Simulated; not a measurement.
`C[CH2][Sn][F]` + `BB(C)CC` → `C[CH2][Sn][CH2]C` + `BB(C)F`  (redistribution)

Isolated molecules relaxed with PBE0-D4/def2-TZVP; ΔE leaves out vibrations. CCSD(T)/CBS adds triple-zeta CCSD(T) − MP2 to the extrapolated MP2 energy (def2 sets, frozen cores). DFT in def2-TZVPP. B3LYP here is the variant with VWN-RPA as its local correlation; programs differ in this. def2 core potentials past Kr. For Sn outer-core shells are correlated without core-valence functions, which leaves a few kJ/mol of doubt a bond. Each species was taken in one conformer, which may not be the lowest.

```tsv
level	ΔE (kJ/mol)	difference from CCSD(T)/CBS
PBE-D4	16.4	11.3
r2SCAN-D4	16.6	11.5
PBE0-D4	9.1	4.0
B3LYP-D4	10.4	5.3
ωB97X-V	13.2	8.1
ωB97M-V	9.2	4.1
B2PLYP	8.4	3.3
PBE	19.3	14.2
r2SCAN	17.4	12.3
PBE0	11.8	6.7
B3LYP	15.3	10.2
HF/def2-TZVPP	1.6	-3.5
MP2/def2-TZVPP	-6.2	-11.3
SCS-MP2/def2-TZVPP	-3.4	-8.5
CCSD/def2-TZVPP	-5.0	-10.1
CCSD(T)/def2-TZVPP	-5.8	-10.9
HF/def2-QZVPP	5.1	0.0
MP2/def2-QZVPP	1.3	-3.8
SCS-MP2/def2-QZVPP	3.4	-1.7
HF/CBS(def2)	5.6	0.5
MP2/CBS(def2)	4.8	-0.3
CCSD/CBS(def2)	5.9	0.8
CCSD(T)/CBS	5.1	0
```

Largest T1 diagnostic among the species: 0.015.

From PBE to PBE0 (25 % exact exchange), in def2-TZVPP and without D4, ΔE moves by −7.5 kJ/mol. In def2-TZVPP, CCSD(T) changes the Hartree–Fock value by −7.4 kJ/mol (the triples alone add −0.8 kJ/mol) and MP2 changes it by −7.8 kJ/mol. The D4 term adds −4.9 kJ/mol with B3LYP and −2.7 kJ/mol with PBE0; it sums over pairs of atoms, weighted by their polarisabilities, and B3LYP, whose exchange is more repulsive, gets the larger term.

CCSD(T)/CBS has its own doubt, a few kJ/mol and more with outer-core shells, so smaller differences from it don't rank the levels.

Wall-clock times of runs on species here (9 to 15 atoms): PBE0-D4/def2-TZVPP single point (4 runs), 2 to 4.7 s each on 2 to 4 threads, plus one NVIDIA H100 GPU for one of the runs; PBE0-D4/def2-TZVP vibrational analysis (2 runs), 75 to 96 s each on 2 to 4 threads. They ran on various AMD EPYC and Arm Neoverse processors. The hosts and some GPUs were shared, so the times are rough. The program was a development build.
